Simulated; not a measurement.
Program: an electronic-structure code.

input.yaml

```yaml
crystal:
  periodic: [false, false, false]
  atoms:
    - { symbol: Ge, position_ang: [-0.241328, -0.284864, -0.093065] }
    - { symbol: H, position_ang: [-0.434353, -0.503283, 1.412394] }
    - { symbol: Cl, position_ang: [1.918411, -0.398127, -0.517556] }
    - { symbol: H, position_ang: [-0.751022, 1.066524, -0.599848] }
    - { symbol: H, position_ang: [-0.853385, -1.453487, -0.890233] }
    - { symbol: O, position_ang: [1.202257, 2.05265, 1.426924] }
    - { symbol: H, position_ang: [1.853025, 1.69432, 0.803142] }
    - { symbol: H, position_ang: [1.437195, 1.615068, 2.257042] }
basis:
  gaussian: { orbitals: def2-SVP }
hamiltonian:
  xc: b3lyp
  dispersion: d4
neb:
  order_check: false
  images: 5
  f_tol: 0.05
  max_iterations: 8
  max_displacement: 0.02
  optimiser: fire
  final_atoms:
    - { symbol: H, position_ang: [0.04148055, 1.15537518, 2.9298886] }
    - { symbol: H, position_ang: [1.86966374, 0.55829244, 1.03669434] }
    - { symbol: O, position_ang: [1.06724176, 0.98172714, 0.70145819] }
    - { symbol: H, position_ang: [-0.00065746, -1.30922905, -0.37230592] }
    - { symbol: H, position_ang: [-0.813392, 1.03943144, -1.13596256] }
    - { symbol: Cl, position_ang: [1.8321044, 0.08097095, -2.30354288] }
    - { symbol: H, position_ang: [-0.22107664, 1.13105586, 3.64566971] }
    - { symbol: Ge, position_ang: [0.35543565, 0.15117704, -0.70309948] }
  initial_path: idpp
```

Command:

```bash
$ dft run input.yaml --threads 2 --pin off --max-ram 3072MiB --backend cpu --events-out ev --progress --plain --runs-dir out
```

Task: Does this input run?

Result: The program refused the input.

```
Error: 4 input errors — fix all and re-run
  1. invalid value for `neb.final_atoms`: atom 0 is H but atom 0 of crystal.atoms is Ge — the final endpoint must list the same atoms in the same order
  2. invalid value for `neb.final_atoms`: atom 2 is O but atom 2 of crystal.atoms is Cl — the final endpoint must list the same atoms in the same order
  3. invalid value for `neb.final_atoms`: atom 5 is Cl but atom 5 of crystal.atoms is O — the final endpoint must list the same atoms in the same order
  4. invalid value for `neb.final_atoms`: atom 7 is Ge but atom 7 of crystal.atoms is H — the final endpoint must list the same atoms in the same order
```

The B3LYP-D4/def2-SVP path search behind this (8 atoms in its input) lasted 0.02 s of wall time on 2 threads of Arm Neoverse V2. The host was shared, so the time is rough. The program was a development build.
